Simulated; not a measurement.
Compare A (`CC[SiH2][SnH3]`) with its isomer B (`[CH3][SnH]([CH3])[SiH3]`).

Isolated molecules relaxed with PBE0-D4/def2-TZVP; ΔE leaves out vibrations. CBS: MP2 limit from def2 TZ/QZ plus the TZ coupled-cluster correction, frozen cores. Functionals use def2-TZVPP. B3LYP here is the variant with VWN-RPA as its local correlation; programs differ in this. def2 core potentials past Kr. For Sn outer-core shells are correlated without core-valence functions, which leaves a few kJ/mol of doubt a bond. Each species was taken in one conformer, which may not be the lowest.

A:

```xyz
14

C     1.349    1.012    0.889
C     0.022    1.422    0.261
Si   -1.245    0.031    0.191
Sn   -0.384   -1.961   -1.175
H     1.833    0.213    0.320
H     1.213    0.645    1.909
H     2.048    1.851    0.932
H    -0.427    2.249    0.822
H     0.176    1.794   -0.757
H    -1.557   -0.445    1.569
H    -2.516    0.512   -0.421
H     0.073   -1.469   -2.749
H    -1.575   -3.175   -1.338
H     0.989   -2.681   -0.453
```

B:

```xyz
14

C     0.6346   -1.9539    0.4423
Sn   -0.2991   -0.0225    0.5403
C    -1.9081    0.0421   -0.8805
Si    1.4100    1.8307    0.0530
H     1.0550   -2.1142   -0.5509
H    -0.1043   -2.7306    0.6433
H     1.4338   -2.0275    1.1800
H    -0.9499    0.1922    2.1152
H    -2.6195   -0.7566   -0.6673
H    -1.5186   -0.0914   -1.8902
H    -2.4255    0.9999   -0.8254
H     0.7755    3.1757    0.1188
H     1.9848    1.6599   -1.3104
H     2.5310    1.7962    1.0317
```

**Question.** Which isomer does CCSD(T)/CBS put lower? Give the gap. (An estimate is asked.)

**Answer.** The calculation gave: B, by 6.7 kcal/mol.

**Question.** Give E(B) − E(A) in kcal/mol with PBE0-D4, B3LYP, HF/def2-TZVPP, B3LYP-D4, CCSD/def2-TZVPP, PBE-D4, ωB97M-V. (Estimate.)

**Answer.** The program gave: PBE0-D4 -3.3, B3LYP -4.9, HF/def2-TZVPP -3.2, B3LYP-D4 -4.2, CCSD/def2-TZVPP -5.1, PBE-D4 -3.9, ωB97M-V -3.7. None reverses the order clearly.

Largest T1 diagnostic: 0.012.

In def2-TZVPP, CCSD(T) changes the Hartree–Fock value by −2.2 kcal/mol (the triples alone add −0.4 kcal/mol) and MP2 changes it by −3.7 kcal/mol.

Wall times of runs on species here (14 atoms): PBE0-D4/def2-TZVPP single point (2 runs), 1.6 to 1.8 s each; B3LYP-D4/def2-TZVPP single point (2 runs), 1.9 s each; PBE-D4/def2-TZVPP single point (2 runs), 1.9 to 2.1 s each; wB97M-V/def2-TZVPP single point (2 runs), 2.9 to 3 s each; CCSD(T)/def2-TZVPP single point (2 runs), 3.7 to 3.9 s each; PBE0-D4/def2-TZVP relaxation (2 runs), 9.6 to 16 s each. They ran on one NVIDIA H100 GPU, with 2 threads of AMD EPYC 7R13. The hosts and some GPUs were shared, and the program was a development build.
